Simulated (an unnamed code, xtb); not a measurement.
One start relaxed at several levels (xtb for GFN2-xTB, else the unnamed code in def2-TZVP; the unnamed code runs restricted): C6H6O (intended: SMILES O1C=CC=CC=C1), flat start with 0.12 A of noise.

```xyz
13

O      1.9181    -0.2633    -0.5624
C      0.9645     0.6340    -1.4253
C     -0.3047     1.0724    -0.8990
C     -1.3048     0.8502    -0.1752
C     -1.1786    -0.1794     0.9189
C      0.1313    -0.9558     1.2128
C      1.0299    -1.3148     0.5398
H      1.5693     1.2147    -1.8457
H     -0.4472     2.0709    -1.5179
H     -2.2213     1.2493    -0.2595
H     -2.0110    -0.4431     1.3265
H     -0.1353    -2.0067     2.0260
H      1.9899    -1.9283     0.6609
```
Charge 0, spin multiplicity 1.

Bonds are judged by distance (1.2 times the sum of covalent radii, 1.32 for bridging hydrogen, 1.5 where pieces are held stiffly; atoms across a flat four-ring of two O, N, S or halogen bridges, and doubly bridged s-block atoms, are not joined).

| level | first stationary point | lowering from it (kcal/mol) | final structure | point group | C–C bonds (Å) | C–O bonds (Å) | C–H bonds (Å) | lowest mode (cm⁻¹) | rough cost (core-s, shared machine) |
|---|---|---|---|---|---|---|---|---|---|
| GFN2-xTB | minimum | 0.0 | same bonds | Cs | 1.332 to 1.449 | 1.383 | 1.081 to 1.085 | 100 | - |
| PBE0-D3(BJ) | minimum | 0.0 | same bonds | Cs | 1.334 to 1.443 | 1.379 | 1.085 to 1.086 | 196 | 700 |
